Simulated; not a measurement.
Results of a calculation; reference values are marked as such.
The polonium ion Po4+, configuration [Kr] 4d10 4f14 5s2 5p4 5d10 6s2 6d2 (not the ground configuration).

Level of theory: scalar-relativistic Kohn-Sham, RPBE, spin-polarised, spherical densities, finite nucleus; open shells are filled with parallel spins first (spin-orbit coupling, left out, can overturn this in heavy ions); Fermi nuclear charge, rms radius 5.5628 fm (a radial shooting solver on a logarithmic mesh with Libxc functionals).

Energy parts (eV):
total: -603368.00
kinetic: 686331.94
electron-nucleus: -1504549.70
Hartree: 225754.69
exchange-correlation: -10904.94

Orbitals (lengths in bohr, moments of r in powers of bohr; <r^-3> diverges for s and p1/2):
| orbital | occ. | eigenvalue (eV) | <r> | <r^-3> | <r^2> |
|---|---|---|---|---|---|
| 1s up | 1 | -93283.17 | 0.01554 | - | 0.0003356 |
| 1s down | 1 | -93282.81 | 0.01554 | - | 0.0003356 |
| 2s up | 1 | -16892.81 | 0.06539 | - | 0.005074 |
| 2s down | 1 | -16892.57 | 0.06539 | - | 0.005074 |
| 2p up | 3 | -14425.00 | 0.05967 | 32570 | 0.004358 |
| 2p down | 3 | -14424.65 | 0.05967 | 32570 | 0.004358 |
| 3s up | 1 | -4150.509 | 0.1687 | - | 0.03258 |
| 3s down | 1 | -4150.259 | 0.1687 | - | 0.03258 |
| 3p up | 3 | -3447.510 | 0.1711 | 7626 | 0.03395 |
| 3p down | 3 | -3447.225 | 0.1711 | 7626 | 0.03395 |
| 3d up | 5 | -2751.006 | 0.1551 | 911.4 | 0.02814 |
| 3d down | 5 | -2750.709 | 0.1551 | 911.4 | 0.02814 |
| 4s up | 1 | -1016.136 | 0.3700 | - | 0.1544 |
| 4s down | 1 | -1015.686 | 0.3700 | - | 0.1544 |
| 4p up | 3 | -785.6612 | 0.3952 | 1903 | 0.1774 |
| 4p down | 3 | -785.2028 | 0.3951 | 1902 | 0.1773 |
| 4d up | 5 | -525.1720 | 0.4140 | 202.6 | 0.1975 |
| 4d down | 5 | -524.6384 | 0.4137 | 202.7 | 0.1972 |
| 4f up | 7 | -239.1933 | 0.4278 | 42.26 | 0.2174 |
| 4f down | 7 | -238.5266 | 0.4269 | 42.37 | 0.2164 |
| 5s up | 1 | -235.3099 | 0.8013 | - | 0.7174 |
| 5s down | 1 | -232.8662 | 0.8016 | - | 0.7184 |
| 5p up | 3 | -168.2626 | 0.9023 | 392.6 | 0.9136 |
| 5p down | 1 | -165.8910 | 0.9046 | 390.9 | 0.9188 |
| 5d up | 5 | -91.7535 | 1.098 | 31.86 | 1.370 |
| 5d down | 5 | -89.8495 | 1.104 | 31.29 | 1.385 |
| 6s up | 1 | -63.7974 | 1.781 | - | 3.531 |
| 6s down | 1 | -62.6022 | 1.768 | - | 3.481 |
| 6d up | 2 | -29.5349 | 2.791 | 4.792 | 8.678 |
| 6d down | 0 | -27.6452 | 2.793 | 4.868 | 8.696 |

The highest occupied level is 6d up at -29.535 eV. The density falls to 0.001 e/bohr^3 at r = 4.21 bohr. Spin moment in Bohr magnetons: 4.

Timing: the calculation behind this took 0.23 s of wall time on one thread (processor not recorded).
